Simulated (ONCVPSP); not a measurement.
**Lu (Z = 71) ONCV: all-electron and pseudo phase curves**

ONCVPSP 4.0.1 input, shortened (lines: element, Z, core and valence counts, functional; n l f; lmax; l rc ep ncon nbas qcut; lloc lpopt rc5 dvloc0; l nproj debl; icmod fcfact rcfact), Wu-Cohen, scalar-relativistic:

```
  Lu 71.00    9    6  -118130      upf
    1    0    2.00
    2    0    2.00
    2    1    6.00
    3    0    2.00
    3    1    6.00
    3    2   10.00
    4    0    2.00
    4    1    6.00
    4    2   10.00
    4    3   14.00
    5    0    2.00
    5    1    6.00
    5    2    1.00
    6    0    1.00
    6    1    1.00
    3
    0    1.90    0.00    4    7    6.00
    1    2.30    0.00    3    6    4.70
    2    3.45    0.00    4    9    3.90
    3    0.65    0.00    4    9   23.80
    4    5    0.55    0.00
    0    2    2.00
    1    2    2.30
    2    2    1.10
    3    1    3.40
    3    2.20    1.40
```

The phase is arctan(r·R′/R) of the radial function R(r), unwrapped; energies in Ha, scanned from -4 to 5 Ha. A pole is an energy at which the radial function vanishes at the test radius. The pseudo phase is shifted by a multiple of π to meet the all-electron one at the reference energy, and phase errors are pseudo minus all-electron; the curves can meet again beyond the range given. Levels narrower than the energy grid can be missing from the lists of poles.

```csv
channel,radius (bohr),reference energy (Ha),"poles, all-electron","poles, pseudo",unbroken range about the reference energy with phases within 0.05 rad,phase error 1 Ha above the reference energy (rad)
s,1.93,-0.20,"-1.99, 4.97","-1.99, 2.65",below 2.4,-0.007
p,2.34,-0.07,"-1.02, 3.39","-1.02, 3.32",below 4.7,-0.002
d,3.51,-0.11,"0.04, 1.67, 4.40","0.04, 1.70",below 2.3,+0.000
f,0.66,-0.41,none,none,the whole range,+0.001
```

Note: ghosts flagged at negative energy: s at -1005.0 eV, p at -418.6 eV, d at -139.9 eV; GHOST(+) flagged for s at 72.6 eV. A true bound ghost makes a file unfit for plane-wave use.

Phases in the p channel:

```
E (Ha)  all-electron  pseudo
 -3.98         1.371   1.371
 -3.50         1.350   1.350
 -3.02         1.319   1.319
 -2.54         1.270   1.270
 -2.06         1.167   1.167
 -1.58         0.638   0.638
 -1.10        -1.500  -1.500
 -0.62        -1.771  -1.771
 -0.14        -1.961  -1.960
  0.34        -2.349  -2.349
  0.82        -3.481  -3.483
  1.30        -4.242  -4.244
  1.78        -4.477  -4.479
  2.26        -4.585  -4.587
  2.74        -4.650  -4.653
  3.22        -4.697  -4.703
  3.70        -4.739  -4.749
  4.18        -4.780  -4.800
  4.66        -4.831  -4.877
```

The ONCVPSP run behind this needed 5.5 s of wall time on one thread (processor not recorded).
